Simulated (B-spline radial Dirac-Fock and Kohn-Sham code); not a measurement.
## X-ray form factors of actinium in several charge states

The computed values come from a radial B-spline solver: configuration-average Dirac-Fock orbitals.

Configurations: Ac⁴⁴⁺ [Kr] 4d9; Ac⁴⁵⁺ [Kr] 4d8; Ac⁴⁶⁺ [Kr] 4d7; Ac⁴⁷⁺ [Kr] 4d6; Ac⁴⁹⁺ [Kr] 4d4; Ac⁵²⁺ [Kr] 4d1. The first column is f₀ of Ac⁴⁴⁺, the others are differences from it.

```csv
s (Å⁻¹),Ac⁴⁴⁺,Δ Ac⁴⁵⁺,Δ Ac⁴⁶⁺,Δ Ac⁴⁷⁺,Δ Ac⁴⁹⁺,Δ Ac⁵²⁺
0,45.000,-1.000,-2.000,-3.000,-5.000,-8.000
0.05,44.952,-0.997,-1.995,-2.992,-4.987,-7.980
0.1,44.809,-0.989,-1.978,-2.968,-4.948,-7.919
0.15,44.571,-0.976,-1.952,-2.929,-4.883,-7.819
0.2,44.242,-0.957,-1.915,-2.874,-4.794,-7.681
0.25,43.825,-0.934,-1.869,-2.805,-4.682,-7.507
0.3,43.324,-0.906,-1.813,-2.723,-4.548,-7.299
0.35,42.743,-0.873,-1.749,-2.628,-4.393,-7.059
0.4,42.089,-0.837,-1.678,-2.522,-4.220,-6.790
0.45,41.367,-0.798,-1.601,-2.407,-4.032,-6.496
0.5,40.584,-0.756,-1.517,-2.283,-3.829,-6.180
0.6,38.864,-0.666,-1.339,-2.017,-3.392,-5.498
0.7,36.988,-0.571,-1.150,-1.736,-2.930,-4.774
0.8,35.015,-0.475,-0.960,-1.452,-2.462,-4.037
0.9,33.003,-0.383,-0.775,-1.176,-2.005,-3.315
1,31.003,-0.297,-0.602,-0.918,-1.576,-2.631
1.1,29.060,-0.219,-0.447,-0.684,-1.186,-2.006
1.2,27.211,-0.151,-0.311,-0.480,-0.843,-1.453
1.4,23.890,-0.050,-0.107,-0.171,-0.319,-0.594
1.6,21.148,+0.008,+0.011,+0.010,-0.005,-0.064
```
